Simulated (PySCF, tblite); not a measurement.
Isomers of C5H16Si2. Computed values, GFN2-xTB/tblite, gas phase, harmonic and unscaled. The method is semi-empirical: single wavenumbers can be off by several per cent or more. Modes of hydrogen on silicon can be 10 to 20 % off. One conformer each.

Electronic energies: PBE0-D3(BJ)/def2-SVP at its own geometries (PySCF, gas phase).

| SMILES | electronic energy, lowest = 0 (kcal/mol) |
| --- | --- |
| CCCCC[SiH2][SiH3] | 14.9 |
| CC(C)[Si@H](C)C[SiH3] | 0.0 |
| CCC[C@@H]([SiH3])C[SiH3] | 21.4 |
| CCC([SiH3])([SiH3])CC | 21.1 |

Question: How do GFN2-xTB zero-point energies change the relative energies?

Answer: 
```
                  SMILES  ZPE (kcal/mol)  of it from modes above 1550 cm⁻¹  electronic (kcal/mol)  with ZPE, lowest = 0 (kcal/mol)  lowest mode (cm⁻¹)  rings
   CC(C)[Si@H](C)C[SiH3]           118.7                              64.3                    0.0                              0.0                  42      0
       CCCCC[SiH2][SiH3]           118.8                              62.7                   14.9                             15.0                  40      0
   CCC([SiH3])([SiH3])CC           117.4                              62.1                   21.1                             19.8                  78      0
CCC[C@@H]([SiH3])C[SiH3]           117.2                              61.8                   21.4                             19.9                  61      0
```

The zero-point energies span 1.6 kcal/mol, from `CCC[C@@H]([SiH3])C[SiH3]` to `CCCCC[SiH2][SiH3]`. The order is unchanged.

Question: And how do the electronic energies of GFN2-xTB itself compare?

Answer: `CC(C)[Si@H](C)C[SiH3]` 9.9; `CCCCC[SiH2][SiH3]` 5.0; `CCC([SiH3])([SiH3])CC` 2.3; `CCC[C@@H]([SiH3])C[SiH3]` 0.0 kcal/mol, lowest = 0. Against the energies above, taken from the same isomer `CC(C)[Si@H](C)C[SiH3]`, the largest difference is 31.3 kcal/mol. The two levels were optimised apart and needn't hold the same conformer.

Question: What do entropy and thermal enthalpy add at 298.15 K and 1 bar (rigid rotor, harmonic oscillator, one conformer each)?

Answer: 
| SMILES | point group | symmetry number | S (cal/(mol K)) | H − H(0) (kcal/mol) | ZPE + H − H(0) − TS (kcal/mol) |
| --- | --- | --- | --- | --- | --- |
| CC(C)[Si@H](C)C[SiH3] | C1 | 1 | 109.9 | 8.51 | 94.4 |
| CCCCC[SiH2][SiH3] | C1 | 1 | 111.0 | 8.27 | 93.9 |
| CCC([SiH3])([SiH3])CC | C1 | 1 | 102.8 | 7.98 | 94.7 |
| CCC[C@@H]([SiH3])C[SiH3] | C1 | 1 | 106.4 | 8.03 | 93.5 |

Wall-clock times with 23 atoms in the input: PBE0-D3(BJ)/def2-SVP geometry optimisation in PySCF (4 runs), 88 s to 8.5 min each. They ran on one thread of various Arm Neoverse and Intel Xeon processors. The hosts were shared, so the times are rough.
